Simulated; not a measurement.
Ionisation ladder of holmium, from Ho44+ to Ho65+. Each ion is in the ground configuration listed by NIST, and IE = E(next ion) - E(this ion). Calculated with a radial shooting solver on a logarithmic mesh with Libxc functionals: scalar-relativistic Kohn-Sham, LDA (Slater exchange, VWN5 correlation), spin-polarised, spherical densities, finite nucleus; open shells are filled with parallel spins first (spin-orbit coupling, left out, can overturn this in heavy ions); Fermi nuclear charge, rms radius 5.2022 fm.

species,configuration,"IE, Delta-SCF (eV)",-e(HOMO) (eV),HOMO,<r> HOMO (bohr),"IE, NIST (eV)",kind,error (eV)
Ho44+,[Ar] 3d5,3627.0,3569.7,3d up,0.192,3592,theory,+35.0
Ho45+,[Ar] 3d4,3745.3,3687.4,3d up,0.191,3760,theory,-14.7
Ho46+,[Ar] 3d3,3864.6,3806.2,3d up,0.189,3880,theory,-15.4
Ho47+,[Ar] 3d2,3984.8,3926.0,3d up,0.188,4009,theory,-24.2
Ho48+,[Ar] 3d1,4105.8,4046.7,3d up,0.186,4131,theory,-25.2
Ho49+,[Ar],4538.1,4486.8,3p,0.209,4469,theory,+69.1
Ho50+,[Ne] 3s2 3p5,4644.9,4593.8,3p down,0.208,4576,theory,+68.9
Ho51+,[Ne] 3s2 3p4,4750.2,4700.0,3p down,0.207,4693,theory,+57.2
Ho52+,[Ne] 3s2 3p3,4886.8,4833.8,3p up,0.206,4802,theory,+84.8
Ho53+,[Ne] 3s2 3p2,4996.2,4943.5,3p up,0.204,5135,theory,-138.8
Ho54+,[Ne] 3s2 3p1,5104.2,5052.3,3p up,0.203,5258,theory,-153.8
Ho55+,[Ne] 3s2,5507.7,5461.4,3s,0.208,5494,theory,+13.7
Ho56+,[Ne] 3s1,5623.9,5577.6,3s up,0.207,5611,theory,+12.9
Ho57+,[Ne],12768.6,12626.8,2p,0.0765,12495,theory,+273.6
Ho58+,[He] 2s2 2p5,13061.1,12920.2,2p down,0.0760,12790,theory,+271.1
Ho59+,[He] 2s2 2p4,13348.3,13210.7,2p down,0.0755,13116,theory,+232.3
Ho60+,[He] 2s2 2p3,13737.6,13590.0,2p up,0.0749,13417,theory,+320.6
Ho61+,[He] 2s2 2p2,14039.5,13893.0,2p up,0.0744,14639,theory,-599.5
Ho62+,[He] 2s2 2p1,14335.9,14192.8,2p up,0.0739,14998,theory,-662.1
Ho63+,[He] 2s2,15469.2,15359.0,2s,0.0841,15448,theory,+21.2
Ho64+,[He] 2s1,15762.1,15650.9,2s up,0.0837,15745.8,theory,+16.3
Ho65+,[He],63894,63449,1s,0.0206,63772.4,theory,+121.2

Reference values: NIST Atomic Spectra Database (exp. = measured, semi-emp. = semi-empirical, theory = theoretical value adopted there). The ionisation energy per charge of the ion left behind rises most, in proportion, at Ho65+ ([He]), from 242.49 to 968.08 eV. Open shells are spherical and high-spin; term and fine-structure splittings are not resolved. Spin-orbit splitting is averaged out at the scalar-relativistic level.

Time and hardware: 23 timed runs behind this needed 0.03 to 0.15 s of wall time each (median 0.11 s), on one thread (processor not recorded).
